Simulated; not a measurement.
The polonium ion Po26+, 58 electrons, occupied as [Kr] 4d10 4f12.

Calculated with a radial shooting solver on a logarithmic mesh with Libxc functionals: scalar-relativistic Kohn-Sham, PBE, spin-polarised, spherical densities, point nucleus; open shells are filled with parallel spins first (spin-orbit coupling, left out, can overturn this in heavy ions).

Energy parts (eV):
total: -595783.82
kinetic: 679502.35
electron-nucleus: -1447991.03
Hartree: 182901.80
exchange-correlation: -10196.94

Orbitals (lengths in bohr, moments of r in powers of bohr):
1s down: occ. 1; eigenvalue (eV) -94044.96; <r^2> 0.0003351
1s up: occ. 1; eigenvalue (eV) -94044.95; <r^2> 0.0003351
2s up: occ. 1; eigenvalue (eV) -17581.55; <r^2> 0.005067
2s down: occ. 1; eigenvalue (eV) -17581.48; <r^2> 0.005067
2p up: occ. 3; eigenvalue (eV) -15102.65; <r^2> 0.004356
2p down: occ. 3; eigenvalue (eV) -15102.59; <r^2> 0.004356
3s up: occ. 1; eigenvalue (eV) -4817.317; <r^2> 0.03247
3s down: occ. 1; eigenvalue (eV) -4815.243; <r^2> 0.03245
3p up: occ. 3; eigenvalue (eV) -4111.323; <r^2> 0.03383
3p down: occ. 3; eigenvalue (eV) -4109.183; <r^2> 0.03381
3d up: occ. 5; eigenvalue (eV) -3416.398; <r^2> 0.02801
3d down: occ. 5; eigenvalue (eV) -3414.759; <r^2> 0.02798
4s up: occ. 1; eigenvalue (eV) -1653.166; <r^2> 0.1501
4s down: occ. 1; eigenvalue (eV) -1649.953; <r^2> 0.1502
4p up: occ. 3; eigenvalue (eV) -1417.624; <r^2> 0.1701
4p down: occ. 3; eigenvalue (eV) -1414.579; <r^2> 0.1702
4d up: occ. 5; eigenvalue (eV) -1153.854; <r^2> 0.1836
4d down: occ. 5; eigenvalue (eV) -1150.856; <r^2> 0.1839
4f up: occ. 7; eigenvalue (eV) -866.5537; <r^2> 0.1812
4f down: occ. 5; eigenvalue (eV) -863.2667; <r^2> 0.1818
5s up: occ. 0; eigenvalue (eV) -782.2807; <r^2> 0.5572
5s down: occ. 0; eigenvalue (eV) -780.7756; <r^2> 0.5585
5p up: occ. 0; eigenvalue (eV) -696.1012; <r^2> 0.6429
5p down: occ. 0; eigenvalue (eV) -694.7913; <r^2> 0.6443
5d up: occ. 0; eigenvalue (eV) -593.5658; <r^2> 0.7494
5d down: occ. 0; eigenvalue (eV) -592.3980; <r^2> 0.7513

The highest occupied level is 4f down at -863.27 eV. Summed over all electrons, <r^2> = 5.921 bohr^2, which gives a Langevin (diamagnetic) susceptibility term of -4.69 x 10^-6 cm^3/mol. The density falls to 0.001 e/bohr^3 at r = 1.27 bohr. For comparison, the ionisation energy in NIST's Atomic Spectra Database is 870 eV (theoretical). In exact Kohn-Sham theory the highest level is minus the ionisation energy; the functional's error, spin-orbit coupling or QED terms that a run lacks, the filling of open shells and the uncertainty of a tabulated value can all part the two. Spin moment in Bohr magnetons: 2.

Run time: the run behind this took 0.27 s of wall time on one thread (processor not recorded).
